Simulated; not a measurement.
`Cl[SiH2]I` + `N/C=C/[CH2][AlH2]` → `N/C=C\[SiH2]I` + `[AlH2][CH2]Cl`  (redistribution)

Program: an electronic-structure code. Geometries: PBE0-D4/def2-TZVP. ΔE: electronic, gas phase. CCSD(T)/CBS is the MP2 limit (def2-TZVPP, def2-QZVPP) plus CCSD(T) − MP2 in def2-TZVPP, frozen cores. Double bonds are as drawn, so ΔE can hold a change between cis and trans. DFT in def2-TZVPP. Elements past krypton have def2 core potentials. For I outer-core shells are correlated without core-valence functions, which leaves a few kJ/mol of doubt a bond. One conformer a species, not always the lowest.

Problem. Is it downhill or uphill in electronic energy at CCSD(T)/CBS, and by how much? (Estimate.)

Solution. The program gave: Uphill: ΔE = +120.9 kJ/mol.

Problem. What do these levels give: PBE-D4, PBE0-D4, ωB97M-V, PBE0, SCS-MP2/def2-TZVPP, HF/def2-QZVPP? (Best estimate.)

Solution. The calculation gave: PBE-D4 123.9, PBE0-D4 126.5, ωB97M-V 122.7, PBE0 127.8, SCS-MP2/def2-TZVPP 122.7, HF/def2-QZVPP 110.2 kJ/mol.

Largest T1 diagnostic among the species: 0.012.

In def2-TZVPP, CCSD(T) changes the Hartree–Fock value by +12.0 kJ/mol (the triples alone add +1.4 kJ/mol) and MP2 changes it by +19.0 kJ/mol.

Wall-clock times of runs on species here (5 to 13 atoms): PBE-D4/def2-TZVPP single point (4 runs), 1.3 to 3.4 s each; CCSD(T)/def2-TZVPP single point (4 runs), 8.5 s to 7.1 min each. They ran on 2 to 4 threads of Arm Neoverse V1 (where recorded). Some hosts were shared, and the program was a development build.
